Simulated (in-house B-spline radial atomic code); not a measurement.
RPA and G0W0 for Ac IV (Ac3+), [Xe] 4f14 5d10 6s2 6p6, as one setting changes: the share of exact exchange in the PBE hybrid start. A dash marks a level of low quasi-particle weight. Computed with an all-electron radial atomic-structure program (B-spline basis): all electrons, scalar-relativistic (spin-free one-electron X2C), finite nucleus, each spin shell either full or empty, empty states to l = 9 with an (l + 1/2)⁻⁴ tail; G0W0 by contour deformation at full frequency.

Without the two-electron picture change, the correlation of inner shells comes somewhat too large for so heavy an element.

Spin-orbit coupling, left out, splits p levels strongly here.

```
share of exact exchange in the PBE hybrid start  mean-field level (eV)  G0W0 level (eV)  RPA correlation (Eh)
                                              0                 -41.34        6p -47.16               -7.8296
                                            0.1                 -41.99        6p -47.21               -7.7777
                                            0.2                      ?                ?                     ?
                                            0.3                 -43.29        6p -47.28                -7.678
                                            0.4                 -43.95        6p -47.31                 -7.63
                                            0.5                 -44.60        6p -47.34               -7.5832
                                            0.6                 -45.26        6p -47.36               -7.5375
                                            0.7                      ?                ?                     ?
                                            0.8                 -46.57        6p -47.39               -7.4491
                                            0.9                 -47.23        6p -47.40               -7.4063
                                              1                 -47.89        6p -47.42               -7.3643
```

(1) What belongs in the row for 0.2?

(2) What belongs in the row for 0.7?

(3) At what share of exact exchange does G0W0 leave the highest level unchanged?

Results:

(1) mean-field level (eV): -42.64; G0W0 level (eV): 6p -47.25; RPA correlation (Eh): -7.7272.

(2) mean-field level (eV): -45.92; G0W0 level (eV): 6p -47.37; RPA correlation (Eh): -7.4928.

(3) Near 0.93, where the shift changes sign (-0.174 eV at 0.9, +0.472 eV at 1).

Time and hardware: 7 timed runs behind this took 5.3 to 6 s of wall time each (median 5.8 s), on one thread (processor not recorded).
